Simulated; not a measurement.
Total energies of MnN tetracyanoporphyrin (C24H8MnN9) from the program at PBE0-D4/def2-SVP, gas phase (1 Eh = 27.2114 eV = 2625.5 kJ/mol). The reference geometry is relaxed at r2SCAN-D4/def2-SVP.

```tsv
state	geometry	energy (Eh)
charge 0 singlet	reference	-2560.19040
charge 1 doublet	reference	-2559.88938
charge -1 doublet	reference	-2560.30054
free N atom (quartet)	–	-54.47898
free C atom (triplet)	–	-37.76066
free H atom (doublet)	–	-0.50029
free Mn atom (sextet)	–	-1150.60488
```

Single mean-field runs in def2-SVP are fitted with def2-universal-jkfit.

(1) Work out the vertical ionisation energy to the doublet.

(2) Work out the vertical electron affinity, to the doublet.

(3) Give the fundamental gap IE − EA, the Mulliken electronegativity (IE + EA)/2 and the hardness (IE − EA)/2.

(4) What is the binding energy per atom against free atoms?

(1) E(charge 1 doublet) − E(charge 0 singlet) = -2559.88938 − (-2560.19040) = 0.30102 Eh = 8.19 eV. For comparison, −ε of the highest occupied level is 7.06 eV at this level, 1.13 eV less.

(2) E(charge 0 singlet) − E(charge -1 doublet) = -2560.19040 − (-2560.30054) = 0.11014 Eh = 3.00 eV. The basis lacks diffuse functions, which makes affinities too small.

(3) From the values in Eh: IE − EA = 0.30102 − 0.11014 = 0.19088 Eh = 5.19 eV; (IE + EA)/2 = 5.59 eV; (IE − EA)/2 = 2.60 eV. The HOMO–LUMO gap of the same run is 3.00 eV, 2.19 eV smaller than the fundamental gap.

(4) Atoms: 9 × (-54.47898) + 24 × (-37.76066) + 8 × (-0.50029) + 1 × (-1150.60488) = -2551.17386 Eh. Binding: -2551.17386 − (-2560.19040) = 9.01654 Eh = 245.35 eV, or 5.84 eV for each of 42 atoms (no zero-point energy, no counterpoise term).

The restricted singlet is unstable towards broken spin symmetry in Hartree–Fock (as tested in another run); at PBE0-D4/def2-SVP this wasn't settled.   The triplet lies 0.64 eV above the singlet at this level but is left out (at the level of its geometry, ⟨S²⟩ 2.39, where a pure state has 2.00).

Run times: 3 timed runs behind this (PBE0-D4/def2-SVP single point; inputs of 42 atoms) took 3.9 to 11 s of wall time each, on one NVIDIA H100 GPU, with 2 threads of AMD EPYC 7R13. Launch command: `dft run in.yaml --threads 2 --pin off --events-out ev --progress --plain --max-ram 31744MiB --backend cuda --devices 0, --max-vram 18GiB`. The hosts and some GPUs were shared with other jobs. The program was a development build.
